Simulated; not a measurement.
An input meant for [closo-2-(I)B5H4]2- (B₅H₄I²⁻) (charge -2, singlet).

```yaml
crystal:
  periodic: [false, false, false]
  atoms:
    - {symbol: B, position_ang: [0.709796, -0.834933, -0.182583]}
    - {symbol: B, position_ang: [0.659796, -0.884933, -0.182583]}
    - {symbol: B, position_ang: [0.783787, 0.681086, -0.813586]}
    - {symbol: B, position_ang: [-0.807572, -0.809281, 0.658150]}
    - {symbol: B, position_ang: [-0.805537, 0.099358, -0.770066]}
    - {symbol: I, position_ang: [0.375766, 2.028091, 2.460658]}
    - {symbol: H, position_ang: [1.405268, -1.840700, -0.344814]}
    - {symbol: H, position_ang: [1.523271, 1.391221, -1.468543]}
    - {symbol: H, position_ang: [-1.539163, -1.476840, 1.364727]}
    - {symbol: H, position_ang: [-1.700589, 0.245996, -1.590381]}
basis:
  gaussian: {orbitals: def2-TZVPD}
total_charge: -2
hamiltonian: {xc: {name: B3LYP}, dispersion: d4}
scf: {omitted_lower_state_checks: [starts]}
output: {forces: true}
```

```sh
$ dft run in.yaml --threads 4 --pin off --events-out ev --progress --plain --max-ram 4787MiB
```

Output, abridged:

```
Functional definition: B3LYP
  name "B3LYP"
  cite "Stephens, Devlin, Chabalowski & Frisch, J. Phys. Chem. 98, 11623 (1994) doi:10.1021/j100096a001"
  cite "Becke, Phys. Rev. A 38, 3098 (1988) doi:10.1103/PhysRevA.38.3098"
  cite "Lee, Yang & Parr, Phys. Rev. B 37, 785 (1988) doi:10.1103/PhysRevB.37.785"
  cite "Vosko, Wilk & Nusair, Can. J. Phys. 58, 1200 (1980) doi:10.1139/p80-159"
  parameter a0 = 0.2
  parameter ax = 0.72
  parameter ac = 0.81
  exchange = (1 - a0 - ax)*slater_x + ax*b88_x + a0*exact_x
  correlation = (1 - ac)*vwn_rpa_c + ac*lyp_c
these checks for a lower state are left out or cut short: starts
1462 factors; their error is unknown
mean field evaluation 1: about -7980.5841 eV, gradient 1.6e2 eV
mean field evaluation 2: about -6767.5666 eV, gradient 4.0e2 eV
mean field evaluation 4: about -7957.1190 eV, gradient 1.3e2 eV
mean field evaluation 8: about -8048.9884 eV, gradient 6.5e0 eV
mean field evaluation 16: about -8049.3611 eV, gradient 1.7e-1 eV
a density is far from that of the atoms, so the factors are made again for it
2420 factors; integrals over basis functions are off by at most 5.1e-4 eV
mean field evaluation 32: about -8049.3574 eV, gradient 1.5e0 eV
mean field -8049.36096616 eV, -295.8085594535 hartree, gradient 7.8e-5 eV, S^2 0.000000; 0 other end points of the search recorded, 4 dependent functions left out
the calculation of the forces begins
reference -8049.36121881 eV, -295.8085687383 hartree; 28, 28 occupied and 248, 248 virtual orbitals, 2420 factors
Total energy: -8049.87647002 eV, -295.8275038708 hartree
Atom 0 at     0.709796    -0.834933    -0.182583 Å, force 46569.649308 46550.710927    87.963744 eV/Å
Atom 1 at     0.659796    -0.884933    -0.182583 Å, force -46568.568512 -46547.686208   -84.413720 eV/Å
Atom 2 at     0.783787     0.681086    -0.813586 Å, force    -3.012445    -0.053269    -3.493994 eV/Å
Atom 3 at    -0.807572    -0.809281     0.658150 Å, force    -1.285081     1.043062    -1.041883 eV/Å
Atom 4 at    -0.805537     0.099358    -0.770066 Å, force    -1.600117     0.807444    -0.003049 eV/Å
Atom 5 at     0.375766     2.028091     2.460658 Å, force    -0.065674     0.042128     0.496107 eV/Å
Atom 6 at     1.405268    -1.840700    -0.344814 Å, force     3.144358    -4.624425    -0.942625 eV/Å
Atom 7 at     1.523271     1.391221    -1.468543 Å, force     0.217109    -1.173874     0.710281 eV/Å
Atom 8 at    -1.539163    -1.476840     1.364727 Å, force     1.676593     0.525923     0.337409 eV/Å
Atom 9 at    -1.700589     0.245996    -1.590381 Å, force    -0.155539     0.408291     0.387731 eV/Å
Dipole moment:    -0.404886     1.662071     1.269989 e Å
Checks for a lower state left out: starts
```

(1) Something in this input is off. What?

## Answers

(1) One atom was put on top of another. Self-consistency was reached. The result belongs to that input, not to the species as meant.

Cost: the run behind this (10 atoms in its input) took 16 s of wall time on 4 threads of Arm Neoverse V2. The host was shared, and the program was a development build.
